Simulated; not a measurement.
Correlation energies from several functionals, in hartree. Species: Hs+ [Rn] 5f14 6d5 7s2; Ca [Ar] 4s2; Ag+ [Kr] 4d10. Method: non-relativistic Kohn-Sham, exchange-only B88, spin-polarised, spherical densities, point nucleus; computed with a radial shooting solver on a logarithmic mesh with Libxc functionals. Every spin shell is full or empty, so the densities are truly spherical. Functionals are evaluated on that one density, not self-consistently.

| functional | Hs+ | Ca | Ag+ |
|---|---|---|---|
| PW92 | -11.617 | -1.5751 | -4.4092 |
| VWN5 | -11.662 | -1.5821 | -4.4287 |
| PZ | -11.628 | -1.5726 | -4.4069 |
| Wigner | -5.7261 | -1.0183 | -2.4682 |
| PBE | -7.0200 | -0.77208 | -2.4540 |
| PBEsol | -7.8074 | -0.89853 | -2.7769 |
| LYP | -5.9379 | -0.83166 | -2.3437 |
| P86 | -7.8545 | -0.88778 | -2.7759 |
| PW91 | -7.5057 | -0.84505 | -2.6510 |
| AM05 | -11.019 | -1.4311 | -4.1042 |
| OP (B88) | -5.8493 | -0.79540 | -2.2801 |
| TPSS | -7.0138 | -0.77763 | -2.4558 |
| revTPSS | -7.0629 | -0.79760 | -2.4852 |
| r2SCAN | -7.0915 | -0.77948 | -2.4619 |
| B95 | -8.7937 | -0.91024 | -2.9787 |

Time and hardware: 3 timed runs behind this needed 0.22 to 0.5 s of wall time each, on one thread (processor not recorded).
